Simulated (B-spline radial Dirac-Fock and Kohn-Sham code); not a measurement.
Calculated with a radial atomic solver, using Dirac-Fock energy differences between relaxed states, corrected for Breit and QED terms. Free atoms and ions in their tabulated ground configurations, energies from the vacuum level.

Question: Order these levels by binding energy, lowest first.
A. Eu⁶⁺ 3d5/2
B. Cf⁶⁺ 5s
C. Pr 3d5/2
D. Te 3d5/2
E. Sg³⁺ 5s
F. Ba⁴⁺ 3p1/2

Answer: B (518.9 eV), D (581.5 eV), E (637.9 eV), C (933.5 eV), F (1191.1 eV), A (1232.5 eV).

Question: Order these levels by binding energy, lowest first.
A. Kr³⁺ 3p3/2
B. Ra²⁺ 5s
C. Pu 4f7/2
D. Es⁷⁺ 5s
E. Yb⁷⁺ 4s
F. Nd⁷⁺ 4p3/2

Answer: A (259.9 eV), B (278.2 eV), F (347.7 eV), C (428.7 eV), D (560.4 eV), E (612.8 eV).

Question: Order these levels by binding energy, lowest first.
A. Te⁴⁺ 4s
B. Hs²⁺ 5d5/2
C. Pr⁷⁺ 5p
D. Au³⁺ 4f7/2
E. Ga³⁺ 3s
F. Th⁵⁺ 5d5/2

Answer: C (109.3 eV), D (128.5 eV), F (145.2 eV), E (206.8 eV), A (232.9 eV), B (249.2 eV).

Question: Order these levels by binding energy, lowest first.
A. Pu⁴⁺ 6p3/2
B. I⁶⁺ 5s
C. Ac⁷⁺ 6s
D. Os 4f5/2
E. Fr³⁺ 6s
F. Np⁷⁺ 5f

Answer: E (60.60 eV), D (61.64 eV), A (63.01 eV), B (85.90 eV), F (95.78 eV), C (118.0 eV).

Question: Order these levels by binding energy, lowest first.
A. Bi⁴⁺ 2p1/2
B. Fr⁵⁺ 2p1/2
C. Po⁷⁺ 2s
D. Tl²⁺ 2p1/2
E. Pd⁴⁺ 1s
F. Np³⁺ 2s

Answer: D (14724.5 eV), A (15763.5 eV), C (17038.3 eV), B (17964.6 eV), F (22463.6 eV), E (24421.4 eV).
